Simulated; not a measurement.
Pa12+, configuration [Xe] 4f14 5d10 6s1 (the NIST ground configuration). All-electron calculation, scalar-relativistic Kohn-Sham, LDA (Slater exchange, Perdew-Wang correlation), spin-polarised, spherical densities, finite nucleus; open shells are filled with parallel spins first (spin-orbit coupling, left out, can overturn this in heavy ions); Fermi nuclear charge, rms radius 5.6995 fm. Program: a radial shooting solver on a logarithmic mesh with Libxc functionals.

X-ray form factor f0, the Fourier transform of the density (f0(0) = 79):

sin(theta)/lambda (1/angstrom)  f0 (electrons)
0.05                                    78.621
0.1                                     77.510
0.15                                    75.740
0.2                                     73.420
0.25                                    70.683
0.3                                     67.668
0.4                                     61.319
0.5                                     55.194
0.6                                     49.737
0.8                                     41.134
1                                       34.846
1.25                                    28.735
1.5                                     23.829
2                                       17.306

The run behind this needed 0.38 s on one thread (processor not recorded).
